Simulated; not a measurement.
Results of a calculation; reference values are marked as such.
Problem. The polonium ion Po16+, configuration [Xe] 4f14. Code: a radial shooting solver on a logarithmic mesh with Libxc functionals. Model: scalar-relativistic Kohn-Sham, PBEsol, spin-polarised, spherical densities, finite nucleus; Fermi nuclear charge, rms radius 5.5628 fm. Some entries of the table are withheld. Estimate them.

| orbital | occ. | eigenvalue (hartree) | <r^2> (bohr^2) | <r> (bohr) |
|---|---|---|---|---|
| 1s | 2 | -3436.529 | 0.0003358 | 0.01554 |
| 2s | 2 | -630.3543 | 0.005077 | 0.06540 |
| 2p | 6 | -539.8122 | 0.004359 | 0.05968 |
| 3s | 2 | -162.0524 | 0.03258 | 0.1687 |
| 3p | 6 | -136.2572 | 0.03393 | 0.1710 |
| 3d | 10 | -110.7089 | 0.02811 | 0.1550 |
| 4s | 2 | -46.70309 | 0.1539 | 0.3694 |
| 4p | 6 | -38.22380 | 0.1764 | 0.3942 |
| 4d | 10 | -28.64558 | (1) | 0.4117 |
| 4f | 14 | -18.11652 | 0.2086 | 0.4205 |
| 5s | 2 | -17.41310 | 0.6590 | 0.7694 |
| 5p | 6 | -14.72913 | 0.7955 | 0.8445 |
| 5d | 0 | -11.52887 | 1.016 | 0.9519 |
| 6s | 0 | -9.01608 | 2.136 | (2) |

Solution. 
(1) 4d <r^2> (bohr^2): 0.1952
(2) 6s <r> (bohr): 1.388

Timing: the run behind this needed 0.28 s of wall time on one thread (processor not recorded).
